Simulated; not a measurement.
B7C2⁻, relaxed as a singlet with RKS B3LYP-D4/def2-SVPD, starting from the GFN1-xTB geometry. Force threshold 0.02 eV/Å.

The restricted singlet is unstable towards broken spin symmetry in Hartree–Fock (as tested in another run); at B3LYP-D4/def2-SVPD this wasn't settled. Another isomer (singlet) lies 1.31 eV lower at PBE0-D4/def2-TZVPD; other spin states weren't run for this one.

Start:

```xyz
9

B     0.3476    0.0374   -1.8895
B    -0.2077   -0.3274    2.0156
B     0.9911   -1.5592   -0.5234
B    -1.0385    1.7529    0.2410
B    -0.4158    1.0644   -0.9785
B    -0.9308    1.0642    1.6840
B     0.4570   -1.1243    0.8873
C     1.0447   -1.1840   -1.8773
C    -0.2476    0.2761    0.4408
```

```json
{"step": "1", "energy (eV)": "-6798.1260", "largest force component (eV/Å)": "2.979", "SCF passes": "20"}
{"step": "2", "energy (eV)": "-6798.4197", "largest force component (eV/Å)": "1.968", "SCF passes": "22"}
{"step": "3", "energy (eV)": "-6798.5593", "largest force component (eV/Å)": "0.475", "SCF passes": "24"}
{"step": "4", "energy (eV)": "-6798.5668", "largest force component (eV/Å)": "0.308", "SCF passes": "21"}
{"step": "5", "energy (eV)": "-6798.5756", "largest force component (eV/Å)": "0.076", "SCF passes": "22"}
{"step": "6", "energy (eV)": "-6798.5757", "largest force component (eV/Å)": "0.059", "SCF passes": "25"}
{"step": "7", "energy (eV)": "-6798.5757", "largest force component (eV/Å)": "0.004", "SCF passes": "16"}
```

Force components are those of the run's own axes.

End:

```xyz
9

B     0.3971   -0.0641   -1.8371
B    -0.2209   -0.3015    1.9967
B     0.9667   -1.4883   -0.6223
B    -1.0330    1.7290    0.2646
B    -0.3980    1.0291   -0.9473
B    -0.9622    1.0954    1.7352
B     0.4480   -1.0861    0.8571
C     1.1097   -1.2633   -2.0013
C    -0.3075    0.3499    0.5544
```

Bonds formed: B1–B3 (atoms count from 1).

No frequencies were taken in this run, so the end may be a saddle point.

Run time 18 s (4 threads of Arm Neoverse V2 on a shared host).
